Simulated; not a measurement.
Reactions of `FB(F)[CH2][SbH2]`.

Computed with an electronic-structure code on PBE0-D4/def2-TZVP structures; ΔE is electronic, products minus reactants. CCSD(T)/CBS is the MP2 limit (def2-TZVPP, def2-QZVPP) plus CCSD(T) − MP2 in def2-TZVPP, frozen cores. This one scheme is used for every species. Functionals use def2-TZVPP. Elements past krypton have def2 core potentials. For Sb, Te outer-core shells are correlated without core-valence functions, which leaves a few kJ/mol of doubt a bond. One conformer a species, not always the lowest.

| reaction | CCSD(T)/CBS(def2) (kcal/mol) |
| --- | --- |
| `FB(F)[CH2][SbH2]` + `C=CS[SiH2]C` → `C[SiH2][S][SbH2]` + `C=CCB(F)F` | -15.4 |
| `FB(F)[CH2][SbH2]` + CH₃SH → `CSB(F)F` + `[CH3][SbH2]` | -8.5 |
| `FB(F)[CH2][SbH2]` + `CCO` → `CCOB(F)F` + `[CH3][SbH2]` | -25.1 |
| `FB(F)[CH2][SbH2]` + `CBCl` → `FB(F)Cl` + `CB[CH2][SbH2]` | ? |
| `FB(F)[CH2][SbH2]` + `CBC` → `C[BH][SbH2]` + `CCB(F)F` | 8.6 |
| `FB(F)[CH2][SbH2]` + H₂Te → `[SbH2][TeH]` + `CB(F)F` | -22.1 |
| `FB(F)[CH2][SbH2]` + `CCNC` → `CC[NH][SbH2]` + `CCB(F)F` | -2.9 |
| `FB(F)[CH2][SbH2]` + `BCl` → `Cl[BH][SbH2]` + `CB(F)F` | -4.5 |
| `FB(F)[CH2][SbH2]` + `C[SiH3]` → `[SiH3][CH2][SbH2]` + `CB(F)F` | ? |
| `FB(F)[CH2][SbH2]` + `O[SiH3]` → `O[SiH2]B(F)F` + `[CH3][SbH2]` | ? |

Problem. Fill in the missing values. (An estimate is asked.)

Solution. The program gave: `FB(F)[CH2][SbH2]` + `CBCl` → `FB(F)Cl` + `CB[CH2][SbH2]`: +3.7 kcal/mol; `FB(F)[CH2][SbH2]` + `C[SiH3]` → `[SiH3][CH2][SbH2]` + `CB(F)F`: +1.4 kcal/mol; `FB(F)[CH2][SbH2]` + `O[SiH3]` → `O[SiH2]B(F)F` + `[CH3][SbH2]`: +13.2 kcal/mol.

Largest T1 diagnostic: 0.015, for `Cl[BH][SbH2]`.

Wall times of runs on species here (3 to 13 atoms): PBE0-D4/def2-TZVPP single point (26 runs), 0.25 to 4.5 s each on 2 to 4 threads; PBE0-D4/def2-TZVP vibrational analysis (23 runs), 1.5 s to 4.2 min each on 2 to 4 threads, plus one NVIDIA H100 GPU for one of the runs. They ran on various AMD EPYC, Arm Neoverse and Intel Xeon processors (where recorded). Some hosts and some GPUs were shared with other jobs. The program was a development build.
